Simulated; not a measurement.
Values are calculated unless marked as measured or tabulated.
All-electron atom: the dubnium anion Db- in [Rn] 5f14 6d4 7s2.

Level of theory: scalar-relativistic Kohn-Sham, r2SCAN, spin-polarised, spherical densities, finite nucleus; open shells are filled with parallel spins first (spin-orbit coupling, left out, can overturn this in heavy ions); meta-GGA in the generalised Kohn-Sham scheme; Fermi nuclear charge, rms radius 5.96 fm (estimated from 0.836 A^(1/3) + 0.57 fm); hard spherical wall at 8 bohr (a radial shooting solver on a logarithmic mesh with Libxc functionals).

Energy parts (eV):
| part | energy |
|---|---|
| total | -1073575.07 |
| kinetic | 1351368.94 |
| electron-nucleus | -2799952.07 |
| Hartree | 391431.70 |
| exchange-correlation | -16423.65 |

Orbitals (lengths in bohr, moments of r in powers of bohr; <r^-3> diverges for s and p1/2; r(max) is where P^2 peaks):
orbital  occ.  eigenvalue (eV)   <r^-3>       <r^4>    r(max)      <r^2>
1s down     1        -161786.9        -   9.320e-08  0.006211  0.0001756
1s up       1        -161786.9        -   9.320e-08  0.006211  0.0001756
2s up       1        -31965.34        -  0.00001185   0.03878   0.002574
2s down     1        -31965.26        -  0.00001185   0.03878   0.002574
2p up       3        -25047.47    85420  0.00001277   0.03475   0.002515
2p down     3        -25047.40    85420  0.00001277   0.03475   0.002515
3s down     1        -8413.830        -   0.0004174    0.1111    0.01659
3s up       1        -8413.825        -   0.0004174    0.1111    0.01659
3p down     3        -6543.200    21900   0.0005657    0.1175    0.01900
3p up       3        -6543.197    21900   0.0005657    0.1175    0.01900
3d up       5        -5243.038     2101   0.0004489   0.09694    0.01608
3d down     5        -5243.005     2101   0.0004489   0.09694    0.01608
4s up       1        -2310.557        -    0.007924    0.2463    0.07460
4s down     1        -2310.516        -    0.007924    0.2463    0.07460
4p up       3        -1701.946     6172     0.01199    0.2700    0.09102
4p down     3        -1701.917     6171     0.01199    0.2700    0.09102
4d up       5        -1204.027    553.7     0.01467    0.2725    0.09830
4d down     5        -1203.985    553.7     0.01467    0.2725    0.09830
4f up       7        -717.8960    128.7     0.01417    0.2319    0.09110
4f down     7        -717.8558    128.7     0.01417    0.2319    0.09109
5s up       1        -548.5258        -      0.1243    0.4975     0.2990
5s down     1        -548.3900        -      0.1244    0.4975     0.2991
5p up       3        -351.7360     1639      0.2163    0.5610     0.3910
5p down     3        -351.6400     1638      0.2164    0.5610     0.3911
5d up       5        -176.4637    126.6      0.3987    0.6208     0.5170
5d down     5        -176.4014    126.5      0.3979    0.6209     0.5168
6s up       1         -77.3286        -       2.827     1.026      1.400
6s down     1         -76.7540        -       2.718     1.023      1.378
6p up       3         -30.4836    256.9       8.193     1.255      2.313
6p down     3         -28.8695    269.3       7.579     1.245      2.231
5f up       7         -15.8201    17.97       1.914    0.7205     0.9798
5f down     7         -15.4993    18.17       1.765    0.7200     0.9548
7s up       1          -0.8135        -       205.9     2.710      11.72
7s down     1           1.2103        -       283.8     2.921      13.89
6d up       4           3.3107    6.318       145.3     1.879      8.816
7p up       0           4.6365    17.64       542.9     4.132      20.47
6d down     0           5.6702    5.615       212.6     1.868      10.75
7p down     0           5.6718    13.59       581.8     4.350      21.38
7d up       0          10.5548    3.192       905.6     5.636      26.27
6f up       0          11.9157  0.08255       927.5     5.417      28.17
7d down     0          12.2386    4.616       799.4     5.604      23.62
6f down     0          13.6030  0.07246       892.5     5.328      27.63

The highest occupied level is 6d up at 3.311 eV. The density falls to 0.001 e/bohr^3 at r = 5.34 bohr.

Time and hardware: the run behind this needed 0.53 s of wall time on one thread (processor not recorded).
